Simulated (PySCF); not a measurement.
A GIAO shielding run with PySCF 2.14.0 with density-fitted response routines (density fitting, non-relativistic, gas phase) on SMILES C[C@@H]([SiH3])[Si@](N)(O)C[SiH3], C3H15NOSi3:

```
$ OMP_NUM_THREADS=1 python probes_run.py task.json out

{"job": {"kind": "nmr", "xc": "PBE0", "basis": "pcSseg-1"}, "charge": 0, "multiplicity": 1}
C     -2.356761    -0.335694    -0.824416
C     -1.086536     0.384933    -0.370265
Si    -1.505889     1.774251     0.859805
Si     0.190032    -0.850532     0.320549
N      0.558646    -2.234900    -0.660983
O     -0.545863    -1.410438     1.670744
C      1.869235    -0.035138     0.669670
Si     2.662151     0.871913    -0.787207
H     -3.083706     0.364625    -1.234188
H     -2.818392    -0.849958     0.014912
H     -2.134040    -1.076612    -1.592250
H     -0.638981     0.855177    -1.251967
H     -2.123065     1.238044     2.072440
H     -2.456294     2.694054     0.217664
H     -0.293641     2.525710     1.202262
H     -0.197004    -2.862228    -0.887722
H      1.136387    -2.099295    -1.473762
H     -0.148225    -2.124549     2.161732
H      2.558339    -0.802493     1.021007
H      1.748123     0.666151     1.493715
H      2.842970    -0.044356    -1.920902
H      3.983331     1.378846    -0.398117
H      1.834434     1.999472    -1.223542
```

Hardware: 1 thread of an Arm Neoverse V1, shared host. The job also computes population analyses, field gradients.

(1) How large is the calculation?

(2) How long does it take, and how much memory does it need?

Results:

(1) 90 electrons, 232 basis functions and 1271 auxiliary functions.

(2) 57 s of wall time, with 12 SCF cycles and 4 response iterations; peak memory 1.1 GiB. Times on a shared host scatter by some tens of per cent.
